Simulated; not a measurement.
Cf41+, configuration [Kr] 4d10 4f10 5p1 (not the ground configuration).

Method: scalar-relativistic Kohn-Sham, BLYP, spin-polarised, spherical densities, finite nucleus; open shells are filled with parallel spins first (spin-orbit coupling, left out, can overturn this in heavy ions); Fermi nuclear charge, rms radius 5.84 fm (estimated from 0.836 A^(1/3) + 0.57 fm); computed with a radial shooting solver on a logarithmic mesh with Libxc functionals.

Energy parts (eV):
part                       energy
total                  -869748.82
kinetic                1056151.79
electron-nucleus      -2137640.09
Hartree                 224449.28
exchange-correlation    -12709.80

Orbitals (lengths in bohr, moments of r in powers of bohr; <r^-3> diverges for s and p1/2; r(90%) holds 90 % of the orbital's charge):
orbital  occ.  eigenvalue (eV)  r(90%)  <r^-3>  <1/r>
1s up       1        -137087.7  0.0231       -  138.0
1s down     1        -137087.3  0.0231       -  138.0
2s up       1        -27547.98  0.0815       -  32.59
2s down     1        -27547.49  0.0815       -  32.59
2p up       3        -22649.04  0.0809   62510  26.22
2p down     3        -22648.43  0.0808   62510  26.22
3s up       1        -8238.614   0.197       -  11.97
3s down     1        -8232.244   0.197       -  11.98
3p up       3        -6895.345   0.209   15650  10.20
3p down     3        -6888.425   0.209   15680  10.21
3d up       5        -5845.735   0.197    1636  9.389
3d down     5        -5840.262   0.196    1639  9.395
4s up       1        -3225.589   0.402       -  5.382
4s down     1        -3216.138   0.402       -  5.376
4p up       3        -2771.945   0.436    4578  4.696
4p down     3        -2763.165   0.436    4565  4.690
4d up       5        -2364.750   0.452   455.2  4.290
4d down     5        -2355.981   0.453   453.6  4.285
4f up       7        -1965.759   0.438   109.2  3.997
4f down     3        -1955.643   0.439   109.0  3.993
5p up       1        -1483.565   0.780    1689  2.530
5p down     0        -1477.284   0.784    1675  2.520

The highest occupied level is 5p up at -1483.6 eV. Summed over all electrons, <r^2> = 3.609 bohr^2, which gives a Langevin (diamagnetic) susceptibility term of -2.86 x 10^-6 cm^3/mol. Spin moment in Bohr magnetons: 5.

Run time: the calculation behind this took 0.22 s of wall time on one thread (processor not recorded).
